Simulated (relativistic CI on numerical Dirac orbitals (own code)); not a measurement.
**Electric-dipole lines of Fm XXVI**

Method of calculation: Dirac-Coulomb-Breit CI, separate exchange-only KLI orbitals for each configuration, QED by a radiative potential, unscaled Slater integrals (own radial code, finite nucleus).

CI space (outside the closed core [Kr] 4d10): 4f14 5s2 5p6 5d7, 4f14 5s2 5p6 5d6 5f, 4f14 5s2 5p5 5d8, 4f14 5s2 5p6 5d6 6s, 4f14 5s2 5p6 5d6 5g, 4f14 5s 5p6 5d8, 4f14 5s2 5p5 5d7 5f, 4f14 5s2 5p6 5d6 6p, 4f14 5s2 5p6 5d5 5f 6s, 4f14 5s2 5p5 5d7 5g, 4f14 5s2 5p6 5d5 6s 6p, 4f14 5s 5p6 5d7 5f, 4f14 5s2 5p6 5d6 6d, 4f14 5s2 5p5 5d7 6s, 4f14 5s2 5p6 5d6 7s, 4f14 5s2 5p6 5d6 6f, 4f14 5s2 5p6 5d6 7p, 4f14 5s2 5p6 5d6 8s, 4f14 5s2 5p6 5d6 7f, 4f13 5s2 5p6 5d8, 4f14 5p6 5d8 5f, 4f14 5s2 5p6 5d5 6s2, 4f14 5s2 5p6 5d4 5f 6s2, 4f14 5s2 5p6 5d4 5g 6s2, 4f14 5s2 5p5 5d5 5f 6s2, 4f14 5p6 5d9, 4f14 5p5 5d10, 4f14 5p5 5d9 5f, 4f14 5p6 5d8 6s, 4f14 5p5 5d9 6s, 4f14 5p5 5d8 5f 6s. Double excitations out of closed p, d and f shells are left out; levels of such configurations are missing from the list, as are those of other unlisted configurations, and high levels can miss mixing partners. These lack a partner that the ground configuration has and come out too high: 4f14 5s2 5p5 5d7 5g, 4f13 5s2 5p6 5d8.

| λ vac (Å) | Lower | Upper | A (s⁻¹) | log gf | S velocity/length |
| --- | --- | --- | --- | --- | --- |
| 62.072 | 4f14 5s2 5p6 5d7 2P_3/2 [2] | 4f14 5s2 5p6 5d6 5f 2D°_3/2 [365] | 1.11e+12 | 0.41 | 0.75 |
| 62.477 | 4f14 5s2 5p6 5d7 4F_9/2 [1] | 4f14 5s2 5p6 5d6 5f 2G°_9/2 [328] | 3.86e+11 | 0.35 | 0.72 |
| 62.667 | 4f14 5s2 5p6 5d7 4F_9/2 [1] | 4f14 5s2 5p6 5d6 5f 2G°_9/2 [319] | 1.74e+12 | 1.01 | 0.72 |
| 62.731 | 4f14 5s2 5p6 5d7 4F_9/2 [1] | 4f14 5s2 5p6 5d6 5f 4G°_11/2 [317] | 4.88e+12 | 1.54 | 0.75 |
| 62.776 | 4f14 5s2 5p6 5d7 2D_5/2 [3] | 4f14 5s2 5p6 5d6 5f 2D°_3/2 [365] | 3.52e+12 | 0.92 | 0.72 |
| 62.785 | 4f14 5s2 5p6 5d7 4F_9/2 [1] | 4f14 5s2 5p6 5d6 5f 2F°_7/2 [315] | 1.71e+12 | 0.91 | 0.70 |
| 62.824 | 4f14 5s2 5p6 5d7 2P_3/2 [2] | 4f14 5s2 5p6 5d6 5f 2D°_5/2 [343] | 4.06e+12 | 1.16 | 0.72 |
| 62.845 | 4f14 5s2 5p6 5d7 2D_5/2 [3] | 4f14 5s2 5p6 5d6 5f 2F°_7/2 [363] | 4.65e+12 | 1.34 | 0.73 |
| 62.876 | 4f14 5s2 5p6 5d7 2D_5/2 [3] | 4f14 5s2 5p6 5d6 5f 2D°_5/2 [362] | 4.35e+12 | 1.19 | 0.72 |
| 62.884 | 4f14 5s2 5p6 5d7 4F_9/2 [1] | 4f14 5s2 5p6 5d6 5f 2F°_7/2 [312] | 6.09e+11 | 0.46 | 0.72 |
| 62.908 | 4f14 5s2 5p6 5d7 4F_9/2 [1] | 4f14 5s2 5p6 5d6 5f 4F°_9/2 [309] | 8.54e+11 | 0.70 | 0.71 |
| 63.059 | 4f14 5s2 5p6 5d7 2P_3/2 [2] | 4f14 5s2 5p6 5d6 5f 2P°_3/2 [340] | 3.10e+12 | 0.87 | 0.70 |
| 63.075 | 4f14 5s2 5p6 5d7 2P_3/2 [2] | 4f14 5s2 5p6 5d6 5f 2P°_1/2 [339] | 3.47e+12 | 0.62 | 0.71 |
| 63.081 | 4f14 5s2 5p6 5d7 4F_9/2 [1] | 4f14 5s2 5p6 5d6 5f 4F°_9/2 [303] | 1.68e+12 | 1.00 | 0.72 |
| 63.337 | 4f14 5s2 5p6 5d7 4F_9/2 [1] | 4f14 5s2 5p6 5d6 5f 4D°_7/2 [295] | 1.67e+12 | 0.90 | 0.71 |
| 63.462 | 4f14 5s2 5p6 5d7 4F_9/2 [1] | 4f14 5s2 5p6 5d6 5f 4D°_7/2 [292] | 2.37e+11 | 0.06 | 0.70 |
| 64.737 | 4f14 5s2 5p6 5d7 4F_7/2 [4] | 4f14 5s2 5p6 5d6 5f 4D°_5/2 [382] | 4.41e+11 | 0.22 | 0.67 |
| 68.607 | 4f14 5s2 5p6 5d7 4F_7/2 [4] | 4f14 5s2 5p6 5d6 5f 2F°_7/2 [315] | 3.15e+11 | 0.25 | 0.67 |
| 71.607 | 4f14 5s2 5p6 5d7 2H_9/2 [15] | 4f14 5s2 5p6 5d6 5f 2G°_7/2 [397] | 9.43e+11 | 0.76 | 0.63 |
| 76.935 | 4f14 5s2 5p6 5d7 4F_9/2 [1] | 4f14 5s2 5p6 5d6 5f 2I°_11/2 [54] | 1.20e+11 | 0.11 | 0.73 |

Terms are leading LS components. Brackets give the number of a level in order of energy, since labels repeat. The list gives strong lines, with weight on those to low levels, among the lowest 400 of 11083 levels, so that lines to higher ones, which can be the strongest, are missing. Levels whose partners in the same complex of configurations lie outside the list can be far off, and so can their lines. Rates are taken at the computed energies, electric ones in the length gauge. A velocity-to-length ratio far from 1 marks an uncertain rate.

At this charge energies of transitions that change n are usually good to better than 1 %, and those within a shell (Δn = 0) to a few per cent. Terms inside the open d or f shell come out 10 to 20 % too wide with unscaled integrals.

LS names give the leading component of a level, which can be under half, so a name can repeat, a term be missing and a line seem to break the LS rules.

The calculation behind this needed 18 s of wall time on one thread of Arm Neoverse V1. The host was shared, so the time is rough.
